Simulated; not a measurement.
One composition, many first guesses: C3H3 (charge +1). Multiplicity 1 throughout.

The numbers are results of PBE/def2-TZVP, restricted, not measurements.

```csv
,start,first stationary point,final structure,point group,ΔE (kcal/mol)
A,[C+]1=CC1,minimum,C#C[CH2+],C2v,27.5
B,c1c[cH+]1,minimum,same bonds,D3h,0.0
C,[CH+]=C=C,minimum,same bonds,C2v,27.5
D,[C+]#CC,minimum,same bonds,C1,129.3
```

ΔE is the electronic energy of the final structure above the lowest one found. Bonds are judged by distance (1.2 times the sum of covalent radii, 1.32 for bridging hydrogen, 1.5 where pieces are held stiffly; atoms across a flat four-ring of two O, N, S or halogen bridges, and doubly bridged s-block atoms, are not joined). These are local relaxations, not a global search. Each isomer stands in the conformation that its start led to.
